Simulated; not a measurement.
A set of 12 reactions (group exchange), with CCSD(T)/CBS values in kJ/mol:

```tsv
reaction	ΔE
`C[N]([GeH3])[SiH2]O` + `C[SiH](O)F` → `O[SiH2]C[SiH](O)F` + `C[NH][GeH3]`	53.8
`FC[NH][SnH3]` + `C=C(O)O` → `OC(O)=[CH][SnH3]` + `NCF`	-4.4
`B[SiH2]SC#N` + `[SiH3][GaH2]` → `[BH2][GaH][SiH3]` + `N#CS[SiH3]`	-7.8
`CBNC[SiH3]` + `C#CC[SiH3]` → `C#CC([SiH3])[SiH3]` + `CBNC`	-20.7
`BNB` + `F[SiH2]F` → `B[SiH](F)F` + `BN`	135.0
`C[N](C)[Sn][OH]` + `O=CO` → `[OH][Sn][OH]` + `CN(C)C=O`	-63.4
`C[N]([GeH3])[SiH2]O` + `[CH3][AlH][CH3]` → `[CH3][AlH][CH2][GeH3]` + `CN[SiH2]O`	10.0
`BB1C=NC1` + `CS[SiH](F)Cl` → `BCS[SiH](F)Cl` + `B1C=NC1`	-33.5
`FB[SeH]` + `[SiH3]Br` → `[SeH][SiH2]Br` + `BF`	9.3
`C[O][SnH2][Br]` + `CCF` → `F[CH2][SnH2][Br]` + `COC`	116.1
`F[CH](F)[SnH2][SH]` + `C/C=C/CF` → `F[CH2][SnH2][SH]` + `C/C=C/C(F)F`	-22.4
`FB[SeH]` + `[SiH3]B1CN1` → `[SiH3]B1NC1[SeH]` + `BF`	105.1
```

Isolated molecules relaxed with PBE0-D4/def2-TZVP; ΔE leaves out vibrations. CBS: MP2 limit from def2 TZ/QZ plus the TZ coupled-cluster correction, frozen cores. This one scheme is used for every species. Double bonds are as drawn, so ΔE can hold a change between cis and trans. Functionals use def2-TZVPP. B3LYP here is the variant with VWN-RPA as its local correlation; programs differ in this. def2 core potentials past Kr. For Br, Ga, Ge, Se, Sn outer-core shells are correlated without core-valence functions, which leaves a few kJ/mol of doubt a bond. Scalar relativity is left out up to krypton. Each species was taken in one conformer, which may not be the lowest. Close contacts that the SMILES don't draw, and that count in the energies: S···B 2.08 Å in `B[SiH2]SC#N`; N···B 1.93 Å in `BB1C=NC1`; S···B 2.11 Å in `BCS[SiH](F)Cl`; N···B 1.89 Å in `B1C=NC1`.

Give the mean, mean absolute and largest difference (level minus CCSD(T)/CBS, kJ/mol) for: PBE-D4, PBE0-D4, B3LYP-D4, B2PLYP, r2SCAN, PBE0, B3LYP, MP2/def2-TZVPP, SCS-MP2/def2-TZVPP, CCSD(T)/def2-TZVPP, HF/def2-QZVPP, SCS-MP2/def2-QZVPP, MP2/CBS(def2), CCSD/CBS(def2). (An estimate is asked.)

Computed: 
```tsv
level	mean	mean absolute	largest
PBE-D4	0.1	7.3	26.4
PBE0-D4	-0.6	5.4	18.0
B3LYP-D4	0.9	3.2	9.3
B2PLYP	1.4	2.7	6.9
r2SCAN	1.3	4.6	14.0
PBE0	-0.3	6.2	15.3
B3LYP	1.4	5.6	16.0
MP2/def2-TZVPP	0.5	4.3	-11.2
SCS-MP2/def2-TZVPP	0.8	2.8	7.6
CCSD(T)/def2-TZVPP	0.6	2.0	-5.6
HF/def2-QZVPP	1.1	10.7	-46.8
SCS-MP2/def2-QZVPP	0.6	2.8	7.5
MP2/CBS(def2)	-0.1	4.4	-10.7
CCSD/CBS(def2)	-0.1	2.2	-9.2
```

The largest T1 diagnostic in the set is 0.018, for `[OH][Sn][OH]` (customary mark 0.02).

CCSD(T)/CBS is a level of theory with its own doubt, and the functionals carry their triple-zeta basis error, so these figures describe this set and don't rank the functionals.

Wall times of runs on species here (4 to 15 atoms): PBE-D4/def2-TZVPP single point (45 runs), 0.4 to 4.6 s each on 2 to 4 threads, plus one NVIDIA H100 GPU for 2 of the runs; PBE0-D4/def2-TZVPP single point (45 runs), 0.3 to 6 s each on 2 to 4 threads, plus one NVIDIA H100 GPU for 2 of the runs; CCSD(T)/def2-QZVPP single point (5 runs), 4.8 s to 8 min each on 2 to 4 threads; MP2/def2-QZVPP single point (40 runs), 5.5 to 38 s each on 2 to 4 threads, plus one NVIDIA H100 GPU for 2 of the runs; CCSD(T)/def2-TZVPP single point (45 runs), 0.8 s to 8.4 min each on 2 to 4 threads, plus one NVIDIA H100 GPU for 2 of the runs; PBE0-D4/def2-TZVP vibrational analysis (37 runs), 2.1 s to 4.2 min each on 2 to 4 threads. They ran on various AMD EPYC, Arm Neoverse and Intel Xeon processors (where recorded). Some hosts and some GPUs were shared with other jobs. The program was a development build.
